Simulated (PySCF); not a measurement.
Cl₂, charge +1, doublet, geometry from GFN2-xTB (a state made from the parent by changing its charge; the spin is typed, not shown lowest); M06L/aug-cc-pVDZ in PySCF.

Starting point, a job that works:

Here is a job for PySCF.
```python
from pyscf import gto, scf, dft

mol = gto.M(
    atom='''
Cl   -0.00000000   -0.00000000   -0.98043196
Cl    0.00000000    0.00000000    0.98043196
''',
    basis='aug-cc-pvdz',
    charge=1,
    spin=1,
    verbose=4,
)

mf = dft.UKS(mol)
mf.xc = 'm06l'
mf.kernel()
```

It converges to -919.93820 Eh.

Edit:
```diff
 mf = dft.UKS(mol)
-mf.xc = 'm06l'
+mf0 = mf
+mf = mf0.density_fit(auxbasis='def2-universal-jkfit')
+mf0.xc = 'm06l'
 mf.kernel()
```

Problem. Predict the outcome of the edited job.

Solution. xc was set on the first object after density_fit() had made a second one, so the second, which is the one run, kept the default LDA in place of M06L. For this cation the LDA run doesn't converge: `SCF not converged.`.

Edit:
```diff
     atom='''
-Cl   -0.00000000   -0.00000000   -0.98043196
+Cl    0.00000000    0.00000000    0.39217278
```

Problem. What happens when this is run?

Solution. Atom 1 was placed far too close to atom 2. The run ends without an error, but with the wrong result: -900.91539 Eh against -919.93820 Eh for the correct input (19.02 Eh). Signs: nuclear repulsion 259.97 Eh in place of 77.99 Eh.

Edit:
```diff
     atom='''
-Cl   -0.00000000   -0.00000000   -0.98043196
+Cl   -0,00000000   -0.00000000   -0.98043196
```

Problem. Predict the outcome of the edited job.

Solution. A coordinate of atom 1 has a decimal comma. The run ends without an error, but with the wrong result: -916.50286 Eh against -919.93820 Eh for the correct input (3.44 Eh). Signs: nuclear repulsion 155.98 Eh in place of 77.99 Eh.

Edit:
```diff
 mf = dft.UKS(mol)
-mf.xc = 'm06l'
+mf.functional = 'm06l'
 mf.kernel()
```

Problem. What does the program do after this edit?

Solution. The functional was set on a name that is no attribute, so the default LDA ran. The run doesn't converge: `SCF not converged.`.
